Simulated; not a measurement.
Born–Oppenheimer molecular dynamics of ClH₃Sn (5 atoms, charge 0, multiplicity 1). It starts from a relaxed structure.

The calculation used RKS revPBE/def2-SVP.

| Item | Value |
| --- | --- |
| ensemble | NVE (velocity Verlet) |
| time step | 0.5 fs |
| steps asked | 300 |
| starting velocities drawn for | 1000 K |
| seed | 395764 |

Frames 5 fs apart, positions in Å, forces in eV/Å.

Velocities at 15.0 fs (Å/ps):

```
Sn -0.08 -0.15 -0.09
Cl -0.01 0.01 0.27
H 11.00 1.57 -1.87
H -4.69 13.23 -1.34
H 2.97 2.59 4.60
```

```xyz
5
Properties=species:S:1:pos:R:3:forces:R:3 time_fs=15.0 energy_less_start_eV=0.372 T=50
Sn 0.002 0.001 -0.052 -2.03 -1.71 1.18
Cl 0.000 0.001 2.347 -0.01 -0.04 -0.14
H 1.488 -0.073 -0.516 2.95 -0.03 -0.80
H -0.845 1.282 -0.518 -0.97 1.70 -0.49
H -0.832 -1.411 -0.658 0.06 0.08 0.25
5
Properties=species:S:1:pos:R:3:forces:R:3 time_fs=20.0 energy_less_start_eV=0.103 T=738
Sn 0.000 0.000 -0.052 0.56 0.71 -0.38
Cl 0.000 0.001 2.348 0.00 -0.03 -0.18
H 1.747 -0.061 -0.578 -0.98 0.15 0.30
H -0.926 1.464 -0.555 0.54 -0.61 0.23
H -0.816 -1.400 -0.613 -0.11 -0.22 0.03
5
Properties=species:S:1:pos:R:3:forces:R:3 time_fs=25.0 energy_less_start_eV=0.321 T=178
Sn -0.001 -0.001 -0.052 1.04 1.12 -0.58
Cl 0.000 0.001 2.348 0.00 -0.02 -0.17
H 1.860 -0.020 -0.594 -1.72 0.06 0.46
H -0.912 1.548 -0.554 0.71 -1.09 0.31
H -0.821 -1.431 -0.557 -0.04 -0.07 -0.03
5
Properties=species:S:1:pos:R:3:forces:R:3 time_fs=30.0 energy_less_start_eV=0.056 T=855
Sn 0.000 0.000 -0.053 -0.29 -0.96 0.55
Cl 0.000 0.000 2.346 0.00 -0.01 -0.08
H 1.615 0.036 -0.513 0.66 -0.07 -0.20
H -0.757 1.415 -0.491 -0.52 0.73 -0.29
H -0.832 -1.473 -0.506 0.15 0.31 0.02
5
Properties=species:S:1:pos:R:3:forces:R:3 time_fs=35.0 energy_less_start_eV=0.170 T=563
Sn 0.000 0.000 -0.053 -1.18 -0.75 1.02
Cl 0.000 0.000 2.344 0.00 0.01 -0.02
H 1.548 0.078 -0.486 1.89 -0.09 -0.54
H -0.709 1.431 -0.487 -0.67 0.83 -0.32
H -0.816 -1.457 -0.455 -0.05 0.01 -0.14
5
Properties=species:S:1:pos:R:3:forces:R:3 time_fs=40.0 energy_less_start_eV=0.280 T=282
Sn -0.001 -0.002 -0.052 1.26 1.67 -0.34
Cl 0.000 -0.001 2.342 0.01 0.02 -0.03
H 1.829 0.095 -0.562 -1.53 -0.19 0.36
H -0.797 1.605 -0.549 0.45 -1.20 0.28
H -0.812 -1.441 -0.437 -0.19 -0.30 -0.26
5
Properties=species:S:1:pos:R:3:forces:R:3 time_fs=45.0 energy_less_start_eV=0.186 T=523
Sn -0.001 -0.001 -0.051 0.97 0.66 -0.50
Cl 0.000 -0.001 2.340 0.01 0.02 -0.01
H 1.814 0.070 -0.569 -1.44 -0.15 0.36
H -0.802 1.540 -0.558 0.31 -0.80 0.20
H -0.841 -1.476 -0.473 0.15 0.26 -0.06
5
Properties=species:S:1:pos:R:3:forces:R:3 time_fs=50.0 energy_less_start_eV=0.247 T=367
Sn 0.001 0.001 -0.050 -1.36 -1.80 0.97
Cl 0.000 -0.001 2.337 0.00 0.02 0.05
H 1.527 0.012 -0.510 2.18 -0.06 -0.60
H -0.761 1.335 -0.535 -0.98 1.57 -0.51
H -0.842 -1.460 -0.525 0.16 0.27 0.09
5
Properties=species:S:1:pos:R:3:forces:R:3 time_fs=55.0 energy_less_start_eV=0.025 T=936
Sn 0.001 0.001 -0.048 -0.29 0.30 -0.05
Cl 0.000 -0.001 2.335 0.00 0.03 0.04
H 1.623 -0.062 -0.557 0.37 0.10 -0.06
H -0.887 1.392 -0.594 0.16 -0.02 0.11
H -0.815 -1.396 -0.562 -0.23 -0.41 -0.05
5
Properties=species:S:1:pos:R:3:forces:R:3 time_fs=60.0 energy_less_start_eV=0.366 T=61
Sn 0.000 0.001 -0.046 0.83 0.85 -1.13
Cl 0.000 -0.001 2.333 0.00 0.02 0.03
H 1.848 -0.113 -0.630 -1.69 0.26 0.55
H -0.997 1.477 -0.638 0.89 -0.97 0.48
H -0.828 -1.406 -0.605 -0.04 -0.15 0.07
5
Properties=species:S:1:pos:R:3:forces:R:3 time_fs=65.0 energy_less_start_eV=0.075 T=809
Sn 0.001 0.002 -0.047 0.37 -0.67 -0.71
Cl 0.000 -0.001 2.332 0.00 0.01 0.07
H 1.719 -0.106 -0.586 -0.79 0.20 0.28
H -0.920 1.366 -0.582 0.17 0.10 0.07
H -0.848 -1.447 -0.629 0.25 0.36 0.29
5
Properties=species:S:1:pos:R:3:forces:R:3 time_fs=70.0 energy_less_start_eV=0.342 T=126
Sn 0.002 0.002 -0.048 -2.05 -1.47 1.03
Cl 0.000 0.000 2.331 -0.01 -0.01 0.15
H 1.490 -0.058 -0.500 2.98 -0.03 -0.83
H -0.823 1.306 -0.518 -0.89 1.54 -0.47
H -0.821 -1.422 -0.593 -0.03 -0.02 0.11
```

Of the whole run (150 fs, mean temperature of the second half 495 K): The conserved energy stayed within 0.66 meV per atom of its start (net change 0.31 meV per atom), so the integration is sound. The temperature averaged 0.50 of the 1000 K drawn at the start: a run that starts near a minimum puts about half its kinetic energy into the potential. A run of 0.15 ps of so small a system gives no equilibrium averages.

Run time: 4.8 min on 1 thread of Arm Neoverse V2, on a shared host, peak memory 0.097 GiB.
